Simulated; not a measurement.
C$_{4}$F$_{5}$, charge +1, singlet, geometry from GFN2-xTB (a state made from the parent by changing its charge). Base run: MP2/def2-SVP.

Input for the program:
Input:
```yaml
crystal:
  periodic: [false, false, false]
  atoms:
    - {symbol: F, position_ang: [3.08265811, -0.16194009, 0.71814733]}
    - {symbol: C, position_ang: [2.27790735, -0.21138593, -0.24955280]}
    - {symbol: F, position_ang: [2.81326654, -0.39316173, -1.37513859]}
    - {symbol: C, position_ang: [0.90833619, -0.07520646, -0.08864941]}
    - {symbol: C, position_ang: [-0.29348677, 0.04953460, 0.05394729]}
    - {symbol: C, position_ang: [-1.78196693, 0.17293999, 0.20454533]}
    - {symbol: F, position_ang: [-2.09684857, 0.46816293, 1.44735152]}
    - {symbol: F, position_ang: [-2.21882379, 1.11924697, -0.60657563]}
    - {symbol: F, position_ang: [-2.32077882, -0.98956287, -0.13064493]}
basis:
  gaussian:
    orbitals: def2-SVP
total_charge: 1
magnetization: {spin_polarized: false}
correlation: {method: mp2}
```

Each row names what was changed in the base input (with any setting that the change needs).

```csv
change,ΔE vs base (eV),SCF-reference <S^2>
base,0.00,0.000
charge = 2; multiplicity = 4,[?],[?]
reference = unrestricted,0.08,0.043
charge = 3; multiplicity = 1,[?],0.000
charge = 1; multiplicity = 3,4.33,2.092
charge = 1; multiplicity = 5,9.64,6.038
charge = 2; multiplicity = 2,19.05,0.755
charge = 0; multiplicity = 2,-7.45,0.988
```

Task: Some entries are withheld; supply them.

Result: 
- charge = 2; multiplicity = 4, ΔE vs base (eV): 23.78
- charge = 2; multiplicity = 4, SCF-reference <S^2>: 3.773
- charge = 3; multiplicity = 1, ΔE vs base (eV): 46.81

All states are at the same geometry, so the differences are vertical. Another spin state of an ion may lie lower. Anions depend strongly on diffuse functions, and one that lies above the neutral species isn't bound at this level. A row whose <S^2> is well above S(S+1) is a mixture of spin states.
